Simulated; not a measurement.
Values are calculated unless marked as measured or tabulated.
Species: neutral gadolinium. Configuration: [Xe] 4f7 5d1 6s1 6p1 (not the ground configuration). Level of theory: scalar-relativistic Kohn-Sham, SOGGA, spin-polarised, spherical densities, finite nucleus; open shells are filled with parallel spins first (spin-orbit coupling, left out, can overturn this in heavy ions); Fermi nuclear charge, rms radius 5.1569 fm (a radial shooting solver on a logarithmic mesh with Libxc functionals).

Local quantities along the radius. ELF = 1/(1 + alpha^2) is the electron localisation function; alpha = (tau - tau_W)/tau_unif compares the Pauli kinetic energy density with that of the uniform gas (summed over spins); 4 pi r^2 rho is in e/bohr. tau is taken from the large components.

r (bohr),ELF,alpha,4 pi r^2 rho
0.001078,0.999,0.02403,4.662
0.001256,0.999,0.02442,5.963
0.001473,0.999,0.02506,7.696
0.001729,0.999,0.02598,9.883
0.002029,0.999,0.02723,12.62
0.002381,0.999,0.02891,16.00
0.002772,0.999,0.03100,19.91
0.003253,0.999,0.03389,24.84
0.003817,0.999,0.03773,30.65
0.00448,0.998,0.04289,37.35
0.005257,0.998,0.04990,44.86
0.00612,0.997,0.05905,52.56
0.007182,0.995,0.07261,60.91
0.008428,0.992,0.09235,69.00
0.00989,0.985,0.1220,76.17
0.01151,0.973,0.1650,81.44
0.01351,0.947,0.2363,84.73
0.01586,0.890,0.3515,85.33
0.01861,0.777,0.5359,83.38
0.02184,0.603,0.8109,79.85
0.02542,0.438,1.132,76.61
0.02983,0.339,1.397,75.46
0.03501,0.338,1.399,78.57
0.04108,0.432,1.147,86.56
0.04821,0.579,0.8520,97.82
0.05612,0.695,0.6625,108.0
0.06586,0.744,0.5862,113.4
0.07729,0.708,0.6426,110.4
0.0907,0.572,0.8648,100.3
0.1064,0.400,1.226,89.36
0.1239,0.339,1.397,85.01
0.1454,0.436,1.138,89.59
0.1706,0.620,0.7837,97.99
0.2002,0.733,0.6032,99.20
0.235,0.720,0.6231,86.40
0.2736,0.541,0.9217,65.59
0.321,0.271,1.639,47.19
0.3767,0.258,1.695,41.75
0.4421,0.515,0.9705,46.35
0.5188,0.709,0.6404,49.87
0.604,0.723,0.6182,45.40
0.7088,0.613,0.7953,34.33
0.8318,0.425,1.163,23.21
0.9761,0.327,1.433,16.15
1.145,0.407,1.208,12.64
1.333,0.561,0.8851,10.43
1.565,0.635,0.7578,7.877
1.836,0.562,0.8837,5.184
2.155,0.360,1.334,3.010
2.509,0.206,1.966,1.741
2.944,0.206,1.964,1.104
3.455,0.373,1.297,0.8401
4.054,0.561,0.8854,0.6761
4.758,0.612,0.7967,0.5003
5.539,0.545,0.9132,0.3267
6.5,0.389,1.252,0.1772
7.628,0.213,1.922,0.08195
8.951,0.090,3.187,0.03253
10.5,0.029,5.818,0.01072
12.23,0.007,11.91,0.002968
14.35,0.001,30.71,0.0005773

On this mesh the ELF has minima near r = 0.035, 0.12, 0.38, 0.98, 2.5 bohr, which separate the shells, and maxima near 0.066 (0.74), 0.20 (0.73), 0.60 (0.72), 1.6 (0.64), 4.8 (0.61).

Timing: the calculation behind this took 0.36 s of wall time on one thread of Arm Neoverse N1. The host was shared, so the time is rough.
